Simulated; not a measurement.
Cost and result for the atomization energy of CH₅Cl₂NSi (`CN[SiH](Cl)Cl`) (10 atoms, 9 bonds).

```xyz
10

C     1.378   -0.090    0.429
N     0.143   -0.630   -0.106
Si   -1.292    0.256   -0.182
Cl   -1.225    1.871   -1.457
Cl   -2.755   -1.003   -0.845
H     1.998    0.398   -0.331
H     1.151    0.655    1.196
H     1.968   -0.876    0.908
H     0.266   -1.393   -0.753
H    -1.633    0.812    1.140
```

Total charge 0; spin multiplicity 1. The geometry is a stationary point of PBE0-D4/def2-TZVP. It is one conformer, not always the lowest. Program: an electronic-structure code. All runs use 4 threads of an Intel Xeon Platinum 8488C on a shared host. Times are those of one run each, without the atoms' runs, and a repeat can differ threefold. Electronic energies, without spin–orbit coupling; frozen cores. CCSD(T)/CBS adds CCSD(T) − MP2 in def2-TZVPP to the MP2 limit, and its time is that of the two runs behind it. T1 = 0.009. B3LYP takes the VWN-RPA correlation (the form of Gaussian; ORCA's B3LYP/G).

CCSD(T)/CBS is a level of theory with its own doubt, some kJ/mol a heavy atom from the limit and from the frozen cores, so smaller differences don't rank the functionals.

| level | functions | wall time | atomization (kJ/mol) | difference from CCSD(T)/CBS | per bond |
| --- | --- | --- | --- | --- | --- |
| LDA (SPW92)/def2-TZVPP | 258 | 1.2 s | 4001.9 | 477.6 | 53.1 |
| PBE-D4/def2-TZVPP (with forces) | 258 | 2.2 s | 3570.4 | 46.1 | 5.1 |
| r2SCAN-D4/def2-TZVPP (with forces) | 258 | 3.4 s | 3523.2 | -1.1 | -0.1 |
| CAM-B3LYP-D4/def2-TZVPP | 258 | 3.8 s | 3524.3 | 0.0 | 0.0 |
| CCSD(T)/def2-SVP | 107 | 3.9 s | 3261.5 | -262.8 | -29.2 |
| B3LYP-D4/def2-TZVPP (with forces) | 258 | 4.6 s | 3509.7 | -14.6 | -1.6 |
| B2PLYP/def2-TZVPP | 258 | 5 s | 3470.3 | -54.0 | -6.0 |
| B97M-V/def2-TZVPP | 258 | 5.5 s | 3539.4 | 15.1 | 1.7 |
| ωB97X-V/def2-TZVPP | 258 | 7 s | 3541.5 | 17.2 | 1.9 |
| ωB97M-V/def2-TZVPP (with forces) | 258 | 9.5 s | 3542.7 | 18.4 | 2.0 |
| MP2/def2-QZVPP | 474 | 19 s | 3544.1 | 19.8 | 2.2 |
| CCSD(T)/def2-TZVPP | 258 | 100 s | 3413.4 | -110.9 | -12.3 |
| CCSD(T)/CBS(def2) | – | 120 s | 3524.3 | 0.0 | 0.0 |

From BLYP to BHLYP (50 % exact exchange), in def2-TZVPP and without D4, the atomization energy moves by −41.6 kJ/mol: exact exchange takes away binding that semilocal exchange gives to molecules. The D4 term adds +42.6 kJ/mol with B3LYP and +22.4 kJ/mol with PBE0; it sums over pairs of atoms, weighted by their polarisabilities, and B3LYP, whose exchange is more repulsive, gets the larger term. At CCSD(T), def2-SVP lies −262.8 kJ/mol from the extrapolated value and def2-TZVPP −110.9 kJ/mol: correlation converges slowly with the basis, and small sets miss more of it in the bonded molecule than in its fragments.
